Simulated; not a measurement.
Results of a calculation; reference values are marked as such.
Pa, 91 electrons, occupied as [Rn] 5f2.5 6d1.5 7s1 (fractional occupations, a model configuration). Level of theory: Dirac Kohn-Sham, LDA (Slater exchange, Perdew-Wang correlation), spin-unpolarised, spherical densities, point nucleus; open shells fill j = l - 1/2 first (a radial shooting solver on a logarithmic mesh with Libxc functionals).

Radial electron density D(r) = 4 pi r^2 rho(r):

| r (bohr) | D(r) (e/bohr) |
|---|---|
| 0.001702 | 42.63 |
| 0.001997 | 51.29 |
| 0.002343 | 61.13 |
| 0.00275 | 72.07 |
| 0.003227 | 83.90 |
| 0.003787 | 96.23 |
| 0.004444 | 108.5 |
| 0.005257 | 120.4 |
| 0.006169 | 130.0 |
| 0.007239 | 136.8 |
| 0.008496 | 140.1 |
| 0.00997 | 139.6 |
| 0.0117 | 135.7 |
| 0.01373 | 129.9 |
| 0.01611 | 124.8 |
| 0.01891 | 123.1 |
| 0.02237 | 128.0 |
| 0.02625 | 139.5 |
| 0.0308 | 155.2 |
| 0.03614 | 169.4 |
| 0.04242 | 175.7 |
| 0.04978 | 170.5 |
| 0.05841 | 156.8 |
| 0.06855 | 144.1 |
| 0.08044 | 142.6 |
| 0.09516 | 155.1 |
| 0.1117 | 168.3 |
| 0.131 | 166.1 |
| 0.1538 | 143.6 |
| 0.1805 | 115.7 |
| 0.2118 | 103.7 |
| 0.2485 | 111.9 |
| 0.2916 | 121.5 |
| 0.3422 | 112.4 |
| 0.4049 | 83.80 |
| 0.4751 | 56.87 |
| 0.5575 | 42.75 |
| 0.6543 | 38.11 |
| 0.7678 | 33.77 |
| 0.901 | 26.37 |
| 1.057 | 18.71 |
| 1.241 | 13.47 |
| 1.456 | 10.41 |
| 1.723 | 7.960 |
| 2.021 | 5.657 |
| 2.372 | 3.624 |
| 2.784 | 2.184 |
| 3.267 | 1.335 |
| 3.834 | 0.8609 |
| 4.499 | 0.5623 |
| 5.279 | 0.3429 |
| 6.195 | 0.1828 |
| 7.329 | 0.07826 |
| 8.6 | 0.02846 |
| 10.09 | 0.008391 |
| 11.84 | 0.002010 |
| 13.9 | 0.0003975 |

D(r) has 4 maxima, at r = 0.00898, 0.0428, 0.119, 0.296 bohr, and minima at 0.0183, 0.0755, 0.212 bohr, inside which lie 2.06, 10.91, 30.11 electrons.

Cost: the run behind this took 0.27 s of wall time on one thread (processor not recorded).
